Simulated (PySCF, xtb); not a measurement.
[(1R,2S)-2-fluorocyclopropyl]methanol (C₄H₇FO), SMILES OC[C@H]1C[C@@H]1F.

xtb with GFN2-xTB at its own geometry gives an orbital gap of 9.19 eV and a dipole moment of 0.94 D.

Coordinates come from a PBE-D3(BJ)/def2-SVP optimisation. One conformer was computed; it need not be the lowest.

What does HF/def2-TZVP (PySCF) give? (The exact figures need the calculation; the answer reports its results.)

gap 15.04 eV (levels -11.50 and 3.54 eV), dipole 0.81 D.
